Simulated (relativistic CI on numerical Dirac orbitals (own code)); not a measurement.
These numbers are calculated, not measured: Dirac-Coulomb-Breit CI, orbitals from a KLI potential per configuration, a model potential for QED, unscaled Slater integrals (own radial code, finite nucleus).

Configuration list (outside the closed core [Ne]): 3s²3p⁶3d⁸, 3s²3p⁵3d⁹, 3s²3p⁴3d¹⁰, 3s3p⁶3d⁹, 3p⁶3d¹⁰, 3s²3p⁶3d⁷4s, 3s3p⁵3d¹⁰, 3s²3p⁶3d⁷4p, 3s²3p⁶3d⁷4d, 3s²3p⁴3d⁹4s, 3s²3p⁵3d⁸4s, 3s²3p⁶3d⁷4f, 3s²3p⁶3d⁶4s², 3s²3p⁴3d⁹4p, 3s²3p⁵3d⁸4p, 3s²3p⁶3d⁶4s4p, 3s²3p⁴3d⁹4d, 3s3p⁵3d⁹4s, 3s²3p⁶3d⁶4s4d, 3s²3p⁵3d⁸4d, 3s²3p⁶3d⁷5s, 3s²3p⁶3d⁶4p², 3s²3p⁵3d⁷4s², 3s²3p⁵3d⁸4f, 3s²3p⁶3d⁷5p, 3s3p⁵3d⁹4p, 3s²3p⁶3d⁶4p4d, 3s3p⁶3d⁸4s, 3s²3p⁵3d⁷4s4p, 3s²3p⁶3d⁷5d, 3s²3p⁶3d⁷5f, 3s²3p⁶3d⁷5g, 3s3p⁵3d⁹4d, 3s²3p⁴3d⁸4s², 3s3p⁶3d⁸4p, 3p⁶3d⁹4s. Levels of other configurations are missing.

At this charge energies of transitions that change n are usually good to better than 1 %, and those within a shell (Δn = 0) to a few per cent.

Outline of the computed level scheme of Rg LXXXVI. Lowest level of each configuration: 3s²3p⁶3d⁸ ³F4 at 0.00 eV; 3s²3p⁵3d⁹ ³F°4 at 1091.01 eV; 3s²3p⁴3d¹⁰ ³P2 at 2236.49 eV; 3s²3p⁶3d⁷4s ⁵F5 at 4034.18 eV; 3s3p⁶3d⁹ ³D3 at 4193.27 eV; 3s²3p⁶3d⁷4p ³F°4 at 4229.22 eV.

Some strong electric-dipole decays among the lowest 45 levels: 3s²3p⁵3d⁹ ³D°1 → 3s²3p⁶3d⁸ ³F2 (1.8e+14 s⁻¹); 3s3p⁶3d⁹ ³D3 → 3s²3p⁵3d⁹ ³F°4 (1.5e+14 s⁻¹); 3s²3p⁵3d⁹ ³F°3 → 3s²3p⁶3d⁸ ¹G4 (1.4e+14 s⁻¹); 3s²3p⁵3d⁹ ³F°2 → 3s²3p⁶3d⁸ ³F2 (1.0e+14 s⁻¹); 3s3p⁶3d⁹ ¹D2 → 3s²3p⁵3d⁹ ¹D°2 (8.9e+13 s⁻¹); 3s²3p⁵3d⁹ ³P°2 → 3s²3p⁶3d⁸ ³P2 (7.9e+13 s⁻¹); 3s3p⁶3d⁹ ¹D2 → 3s²3p⁵3d⁹ ³D°3 (7.8e+13 s⁻¹); 3s²3p⁵3d⁹ ³P°2 → 3s²3p⁶3d⁸ ³F3 (6.7e+13 s⁻¹).

LS names give the leading component of a level, which can be under half, so a name can repeat, a term be missing and a line seem to break the LS rules.

Time and hardware: the run behind this took 7 s of wall time on one thread (processor not recorded).
